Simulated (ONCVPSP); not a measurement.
**Plane-wave convergence, ONCV potential for nitrogen**

nitrogen, optimised norm-conserving Vanderbilt (ONCV), made with ONCVPSP 4.0.1 (PW91, scalar-relativistic). Core [He], reference 2s2 2p1.5 (charge +1.5). Waves: 2s: rc 1.00 bohr, ncon 3, nbas 7, qcut 5.2 1/bohr, local; 2p: rc 1.95 bohr, ncon 3, nbas 6, qcut 8.2 1/bohr, 2 projectors, debl 0.8 Ha; d scattering state at 0.11 Ha: rc 1.90 bohr, ncon 4, nbas 8, qcut 5.8 1/bohr, 2 projectors, debl 0.7 Ha. Local part: the s channel. Core correction: Teter function, fcfact 2.75, rcfact 1.4.

In the p channel the program set the typed energies aside and used -1.060, 0.250 Ha.

For each optimised wave give the share of its norm inside rc, the residual kinetic energy above qcut (Ha) and the cutoffs (Ha) for errors of 10, 1, 0.1 and 0.01 mHa per electron.

```tsv
wave	norm inside rc	residual KE	10 mHa	1 mHa	0.1 mHa	0.01 mHa
2s	0.387	1.1e-02	14.1	114.4	188.2	not reached
2p	0.891	4.9e-08	15.0	19.3	22.9	25.9
p projector 2	0.073	3.7e-08	13.0	18.6	23.1	26.8
d projector 1	0.238	1.2e-05	6.2	10.6	14.0	17.4
d projector 2	0.243	7.1e-05	8.2	12.4	16.2	26.0
```

The occupied waves need 114 Ha and 188 Ha for 1 and 0.1 mHa. Its largest configuration-test error is +1429 meV.

Cost: the ONCVPSP run behind this took 2.9 s on one thread (processor not recorded).
